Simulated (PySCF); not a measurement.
Several structures and their simulated spectra, in scrambled order.

A. SMILES [H]/N=C\CCC(=O)O
B. glyoxal
C. SMILES O(C/N=C/C)C=O

Spectrum 1. ¹³C{¹H} NMR (computed): δ 164.1 (CH), 160.8 (CH), 84.0 (CH2), 27.3 (CH3).

Spectrum 2. ¹³C{¹H} NMR (computed): δ 196.0 (CH).

Spectrum 3. ¹³C{¹H} NMR (computed): δ 176.9 (C), 174.6 (CH), 41.3 (CH2), 31.9 (CH2).

[PySCF 2.14: GIAO PBE0/pcSseg-1 shieldings; geometry: GFN2-xTB; couplings computed with B3LYP/pcJ-1 (spin–dipole term left out of most H,H and C,H couplings); rapidly exchanging positions averaged; isolated molecule; single conformer; non-relativistic Hamiltonian]

Scale: ¹³C vs TMS (reference shieldings calculated alike). Acid and N–H amide carbonyl carbons lie up to 10 ppm further downfield in solution (hydrogen bonding). Shifts are as computed. Against solution values, carbons near 30 ppm lie about +3 ppm off and those near 130 ppm about +5 ppm. Of 1211 compounds with measured shifts, 218 miss one by over three times the rms of a fit or turn the order of signals round; such compounds aren't used in these exercises.

Q: Match each spectrum to its structure.

A: 1–C, 2–B, 3–A.

- Spectrum 1 (C): 4 ¹³C signals; δC 164.1 is an ester carbonyl carbon; δC 84.0 is an sp3 CH2 bonded to N and O.
- Spectrum 2 (B): a single ¹³C signal, at 196.0 ppm (aldehyde carbonyl carbon).
- Spectrum 3 (A): 4 ¹³C signals; δC 176.9 is a carboxylic acid carbon; δC 41.3 is an sp3 CH2.

Wall-clock times with 6 to 14 atoms in the input: PBE0/pcSseg-1 NMR shielding (3 runs), 7 to 28 s each; B3LYP/pcJ-1 indirect spin-spin coupling (2 runs), 9.4 to 61 s each. They ran on one thread of Arm Neoverse N1 or Arm Neoverse V1 (where recorded). The times give a sense of scale, and aren't a controlled comparison. Some hosts were shared with other jobs, which can slow a run.
